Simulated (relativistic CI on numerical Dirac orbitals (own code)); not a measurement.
# Forbidden transitions in Lv109+

Computed by Dirac-Coulomb-Breit CI, KLI orbitals optimised for each configuration, QED by a radiative potential, unscaled Slater integrals (own radial code, finite nucleus).

Configurations in the expansion (outside the closed core 1s2): 2s2 2p3, 2s 2p4, 2p5, 2s2 2p2 3s, 2s2 2p2 3p, 2s2 2p2 3d, 2p4 3s, 2s 2p3 3s, 2p4 3p, 2s2 2p2 4s, 2p4 3d, 2s2 2p2 4p, 2s2 2p 3s2, 2s 2p3 3p, 2s2 2p2 4d, 2s2 2p2 4f. Levels of other configurations are missing.

| λ vac (Å) | Lower | Upper | Type | A (s⁻¹) | log gf |
| --- | --- | --- | --- | --- | --- |
| 0.3265 | 2s2 2p3 2P°_3/2 [1] | 2s2 2p2 3p 2D°_5/2 [47] | E2 | 1.66e+13 | -2.80 |
| 0.3270 | 2s2 2p3 2P°_3/2 [1] | 2s2 2p2 3p 2D°_3/2 [45] | E2 | 1.58e+13 | -2.99 |
| 0.3270 | 2s2 2p3 2P°_3/2 [1] | 2s2 2p2 3p 2F°_7/2 [43] | E2 | 1.95e+13 | -2.60 |
| 0.3270 | 2s2 2p3 2P°_3/2 [1] | 2s2 2p2 3p 4D°_5/2 [42] | M1 | 6.75e+12 | -3.19 |
| 0.3713 | 2s2 2p3 2P°_3/2 [1] | 2s2 2p2 4f 2F°_7/2 [25] | E2 | 9.40e+13 | -1.81 |
| 0.3775 | 2s2 2p3 2P°_3/2 [1] | 2s2 2p2 4p 2P°_3/2 [21] | E2 | 9.34e+12 | -3.10 |
| 0.5091 | 2s2 2p3 2D°_5/2 [3] | 2s2 2p2 3p 2P°_1/2 [48] | E2 | 2.77e+13 | -2.67 |
| 0.5114 | 2s2 2p3 4S°_3/2 [2] | 2s2 2p2 3p 4D°_5/2 [42] | E2 | 1.40e+13 | -2.48 |
| 0.5115 | 2s2 2p3 2D°_5/2 [3] | 2s2 2p2 3p 2D°_3/2 [45] | E2 | 1.21e+13 | -2.72 |
| 0.5115 | 2s2 2p3 2D°_5/2 [3] | 2s2 2p2 3p 2F°_7/2 [43] | E2 | 1.57e+13 | -2.31 |
| 0.5123 | 2s2 2p3 2P°_3/2 [1] | 2s2 2p2 3p 2P°_3/2 [10] | E2 | 2.19e+13 | -2.46 |
| 0.5128 | 2s 2p4 4P_5/2 [5] | 2s 2p3 3p 4D_7/2 [56] | E2 | 1.59e+13 | -2.30 |
| 0.5129 | 2s2 2p3 2P°_1/2 [4] | 2s2 2p2 3p 2D°_5/2 [47] | E2 | 8.77e+12 | -2.68 |
| 0.6094 | 2s2 2p3 2D°_5/2 [3] | 2s2 2p2 3p 2P°_3/2 [33] | E2 | 1.65e+13 | -2.43 |
| 0.6135 | 2s2 2p3 4S°_3/2 [2] | 2s2 2p2 3p 4D°_3/2 [31] | E2 | 1.73e+13 | -2.41 |
| 0.6137 | 2s2 2p3 2D°_5/2 [3] | 2s2 2p2 3p 2F°_5/2 [32] | E2 | 1.74e+13 | -2.23 |
| 0.6148 | 2s2 2p3 2P°_3/2 [1] | 2s2 2p2 3p 2P°_1/2 [9] | E2 | 3.11e+13 | -2.45 |
| 0.8910 | 2s2 2p3 4S°_3/2 [2] | 2s2 2p3 2P°_3/2 [13] | M1 | 1.89e+13 | -2.05 |
| 0.9033 | 2s2 2p2 3d 2D_5/2 [12] | 2s2 2p2 3d 4D_7/2 [63] | M1 | 1.08e+13 | -1.98 |
| 0.9069 | 2s2 2p3 2P°_3/2 [1] | 2s2 2p3 4S°_3/2 [2] | M1 | 1.84e+13 | -2.04 |

Terms are leading LS components. Brackets give the number of a level in order of energy, since labels repeat. The list gives strong lines, with weight on those to low levels, among the lowest 146 of 289 levels, so that lines to higher ones, which can be the strongest, are missing. Levels whose partners in the same complex of configurations lie outside the list can be far off, and so can their lines. Rates are taken at the computed energies, electric ones in the length gauge.

At this charge energies of transitions that change n are usually good to better than 1 %, and those within a shell (Δn = 0) to a few per cent.

LS names give the leading component of a level, which can be under half, so a name can repeat, a term be missing and a line seem to break the LS rules.

Time and hardware: a run of the calculation behind this took 0.46 s of wall time on one thread (processor not recorded).
